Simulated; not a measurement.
Reactions of CH₄F₂Ge, SMILES `F[CH](F)[GeH3]`.

Isolated molecules relaxed with PBE0-D4/def2-TZVP; ΔE leaves out vibrations. CCSD(T)/CBS adds triple-zeta CCSD(T) − MP2 to the extrapolated MP2 energy (def2 sets, frozen cores). This one scheme is used for every species. DFT in def2-TZVPP. For Ge outer-core shells are correlated without core-valence functions, which leaves a few kJ/mol of doubt a bond. Scalar relativity is left out up to krypton. One conformer a species, not always the lowest. Close contacts that the SMILES don't draw, and that count in the energies: S···B 2.13 Å in `BC(C)=S`.

```json
{"reaction": "`F[CH](F)[GeH3]` + `CC(O)F` → `CC(F)OC(F)F` + GeH₄", "ωB97M-V (kJ/mol)": "-23", "CCSD/CBS(def2) (kJ/mol)": "-17", "HF/CBS(def2) (kJ/mol)": "-36", "PBE0-D4 (kJ/mol)": "-21", "CCSD(T)/CBS(def2) (kJ/mol)": "-17"}
{"reaction": "`F[CH](F)[GeH3]` + `[NH2][GeH3]` → `[GeH3][NH][GeH3]` + difluoromethane", "ωB97M-V (kJ/mol)": "-42", "CCSD/CBS(def2) (kJ/mol)": "-50", "HF/CBS(def2) (kJ/mol)": "-62", "PBE0-D4 (kJ/mol)": "-43", "CCSD(T)/CBS(def2) (kJ/mol)": "-49"}
{"reaction": "`F[CH](F)[GeH3]` + `BC(C)=S` → `C[C](=S)[GeH3]` + `BC(F)F`", "ωB97M-V (kJ/mol)": "42", "CCSD/CBS(def2) (kJ/mol)": "27", "HF/CBS(def2) (kJ/mol)": "5", "PBE0-D4 (kJ/mol)": "53", "CCSD(T)/CBS(def2) (kJ/mol)": "34"}
{"reaction": "`F[CH](F)[GeH3]` + `BC=O` → `O=C[BH][GeH3]` + difluoromethane", "ωB97M-V (kJ/mol)": "-35", "CCSD/CBS(def2) (kJ/mol)": "-42", "HF/CBS(def2) (kJ/mol)": "-40", "PBE0-D4 (kJ/mol)": "-45", "CCSD(T)/CBS(def2) (kJ/mol)": "-42"}
{"reaction": "`F[CH](F)[GeH3]` + H₂O → `OC(F)F` + GeH₄", "ωB97M-V (kJ/mol)": "-33", "CCSD/CBS(def2) (kJ/mol)": "-23", "HF/CBS(def2) (kJ/mol)": "-51", "PBE0-D4 (kJ/mol)": "-33", "CCSD(T)/CBS(def2) (kJ/mol)": "-22"}
{"reaction": "`F[CH](F)[GeH3]` + `CS[SiH2]O` → `O[SiH2][S][GeH3]` + `CC(F)F`", "ωB97M-V (kJ/mol)": "-129", "CCSD/CBS(def2) (kJ/mol)": "-132", "HF/CBS(def2) (kJ/mol)": "-142", "PBE0-D4 (kJ/mol)": "-131", "CCSD(T)/CBS(def2) (kJ/mol)": "-130"}
{"reaction": "`F[CH](F)[GeH3]` + `CC(F)[SiH3]` → `C[CH]([SiH3])[GeH3]` + trifluoromethane", "ωB97M-V (kJ/mol)": "-96", "CCSD/CBS(def2) (kJ/mol)": "-100", "HF/CBS(def2) (kJ/mol)": "-98", "PBE0-D4 (kJ/mol)": "-101", "CCSD(T)/CBS(def2) (kJ/mol)": "-102"}
{"reaction": "`F[CH](F)[GeH3]` + `COCBF` → `FB[CH2][GeH3]` + `COC(F)F`", "ωB97M-V (kJ/mol)": "-125", "CCSD/CBS(def2) (kJ/mol)": "-127", "HF/CBS(def2) (kJ/mol)": "-132", "PBE0-D4 (kJ/mol)": "-127", "CCSD(T)/CBS(def2) (kJ/mol)": "-128"}
{"reaction": "`F[CH](F)[GeH3]` + `N=CBO` → `OB/C=[N]/[GeH3]` + difluoromethane", "ωB97M-V (kJ/mol)": "-20", "CCSD/CBS(def2) (kJ/mol)": "-27", "HF/CBS(def2) (kJ/mol)": "-44", "PBE0-D4 (kJ/mol)": "-22", "CCSD(T)/CBS(def2) (kJ/mol)": "-26"}
{"reaction": "`F[CH](F)[GeH3]` + `[CH3][AlH][SH]` → `[CH3][AlH][S][GeH3]` + difluoromethane", "ωB97M-V (kJ/mol)": "-86", "CCSD/CBS(def2) (kJ/mol)": "-90", "HF/CBS(def2) (kJ/mol)": "-97", "PBE0-D4 (kJ/mol)": "-91", "CCSD(T)/CBS(def2) (kJ/mol)": "-90"}
```

Largest T1 diagnostic: 0.021, for `BC=O`.

Wall-clock times of runs on species here (3 to 14 atoms): PBE0-D4/def2-TZVPP single point (27 runs), 0.2 to 10 s each on 2 to 4 threads, plus one NVIDIA H100 GPU for 2 of the runs; B97M-V/def2-TZVPP single point (21 runs), 0.55 to 19 s each on 2 to 4 threads; wB97M-V/def2-TZVPP single point (27 runs), 0.55 to 25 s each on 2 to 4 threads, plus one NVIDIA H100 GPU for 2 of the runs; PBE0-D4/def2-TZVP relaxation (27 runs), 0.8 s to 2.1 min each on 2 to 4 threads, plus one NVIDIA H100 GPU for 3 of the runs; CCSD(T)/def2-TZVPP single point (27 runs), 0.3 s to 7.9 min each on 2 to 4 threads, plus one NVIDIA H100 GPU for 3 of the runs; PBE0-D4/def2-TZVP vibrational analysis (21 runs), 0.8 s to 3.9 min each on 2 to 4 threads, plus one NVIDIA H100 GPU for one of the runs. They ran on various AMD EPYC, Arm Neoverse and Intel Xeon processors (where recorded). Some hosts and some GPUs were shared, so the times are rough. The program was a development build.
